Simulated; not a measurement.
**Strength of the C–Si bond: C4H12Si → C4H9 + SiH3**

Gas-phase species: C4H12Si `CC(C)(C)[SiH3]`, singlet; C4H9 (tert-butyl radical) `C[C](C)C`, doublet; SiH3 (silyl radical) `[SiH3]`, doublet. 

Shapes, held fixed at every level: PBE0-D4/def2-TZVP. Programs: an electronic-structure code. Electronic energies: no zero-point or thermal term.

```json
{"level": "MP2/def2-SVP", "kind": "perturbation theory", "ΔE (kJ/mol)": "+342.8", "less CCSD(T)/CBS estimate": "-8.7"}
{"level": "r2SCAN-D4/def2-TZVPP", "kind": "meta-GGA", "ΔE (kJ/mol)": "+305.9", "less CCSD(T)/CBS estimate": "-45.6"}
{"level": "BHLYP-D4/def2-TZVPP", "kind": "global hybrid", "ΔE (kJ/mol)": "+319.7", "less CCSD(T)/CBS estimate": "-31.8"}
{"level": "wB97X-V/def2-TZVPP", "kind": "range-separated hybrid", "ΔE (kJ/mol)": "+345.0", "less CCSD(T)/CBS estimate": "-6.5"}
{"level": "CCSD(T)/def2-SVP", "kind": "coupled cluster or CI", "ΔE (kJ/mol)": "+326.6", "less CCSD(T)/CBS estimate": "-24.9"}
{"level": "CCSD(T)/def2-TZVPP", "kind": "coupled cluster or CI", "ΔE (kJ/mol)": "+341.9", "less CCSD(T)/CBS estimate": "-9.6"}
{"level": "CCSD/def2-TZVPP", "kind": "coupled cluster or CI", "ΔE (kJ/mol)": "+330.5", "less CCSD(T)/CBS estimate": "-21.0"}
{"level": "CCSD(T)/CBS estimate", "kind": "coupled cluster or CI", "ΔE (kJ/mol)": "+351.5", "less CCSD(T)/CBS estimate": "0.0"}
```

The highest level, CCSD(T)/CBS estimate, gives ΔE = +351.5 kJ/mol; the levels span +305.9 to +351.5. The column of differences is taken from that level and isn't an error. No measured value is set beside it here. Open shells run unrestricted. The CBS estimate extrapolates MP2 from def2-TZVPP and def2-QZVPP and adds CCSD(T) − MP2 in the triple-zeta set, cores frozen. CCSD(T)/CBS estimate lies outside the range of the other correlated levels here, so it shouldn't be taken on trust.

Run times: 20 timed runs behind this (inputs of 4 to 17 atoms) took 0.41 s to 11 min of wall time each (median 5.2 s), on 2 to 4 threads of various AMD EPYC and Intel Xeon processors. For example: BHLYP-D4/def2-TZVPP single point (3 runs), 1.2 to 3.6 s each; CCSD(T)/def2-TZVPP single point (3 runs), 2.5 s to 11 min each. Launch command of the longest: `dft run in.yaml --threads 4 --pin off --events-out ev --progress --plain --max-ram 10444MiB`. This isn't a like-for-like benchmark. The hosts were shared with other jobs. The program was a development build.
